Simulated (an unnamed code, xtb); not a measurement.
One start relaxed at several levels (xtb for GFN2-xTB, else the unnamed code in def2-TZVP with def2 ECPs; the unnamed code runs restricted): HfF2(OH)2, start shape: trigonal monopyramidal, O at the apex.

```xyz
7

Hf    -0.2530    -0.7801    -0.4042
O      0.4865     0.7876     1.2459
H      0.6596     0.4093     2.1222
O     -0.3793     0.9805    -2.0203
H     -0.1293     1.8579    -1.6909
F     -2.0869    -1.2838     0.8962
F      1.7024    -1.9713    -0.1489
```
Charge 0, spin multiplicity 1.

The start has about Cs symmetry, which a relaxation tends to keep; saddle points are then followed down their imaginary modes, and whether a run stops on one can hang on numerical noise. Bonds are judged by distance (1.2 times the sum of covalent radii, 1.32 for bridging hydrogen, 1.5 where pieces are held stiffly; atoms across a flat four-ring of two O, N, S or halogen bridges, and doubly bridged s-block atoms, are not joined).

```json
[
 {"level": "GFN2-xTB", "first stationary point": "probably a shallow saddle point (44i cm⁻¹; another run reaches a lower structure with the same bonds)", "lowering from it (kcal/mol)": "0.1", "final structure": "one hydroxyl bent so that its H, still bonded to O, counts as joined to Hf by distance; centre five-coordinate on that count, with largest angles of 123° and 119° (bonds: 2 F–Hf, 2 Hf–O, 1 H–Hf, 2 H–O)", "point group": "C1", "F–Hf bonds (Å)": "1.848 to 1.857", "Hf–O bonds (Å)": "1.853 to 1.855", "O–H bonds (Å)": "0.962 to 0.967", "lowest mode (cm⁻¹)": "54", "rough cost (core-s, shared machine)": "-"},
 {"level": "PBE", "first stationary point": "minimum", "lowering from it (kcal/mol)": "0.0", "final structure": "same bonds, tetrahedral", "point group": "C2v", "F–Hf bonds (Å)": "1.930", "Hf–O bonds (Å)": "1.924 to 1.925", "O–H bonds (Å)": "0.961", "lowest mode (cm⁻¹)": "42", "rough cost (core-s, shared machine)": "200"},
 {"level": "B3LYP (VWN5)", "first stationary point": "minimum", "lowering from it (kcal/mol)": "0.0", "final structure": "same bonds, tetrahedral", "point group": "C2v", "F–Hf bonds (Å)": "1.927", "Hf–O bonds (Å)": "1.923", "O–H bonds (Å)": "0.954", "lowest mode (cm⁻¹)": "150", "rough cost (core-s, shared machine)": "200"}
]
```

Spin–orbit coupling is left out, which matters for heavy atoms.
GFN2-xTB: Another start of this set ends 0.43 kcal/mol lower at this level (both hydroxyls intact and bent so that their H atoms count as joined to Hf by distance; six-coordinate on that count, with largest angles of 135° and 131°; C2).
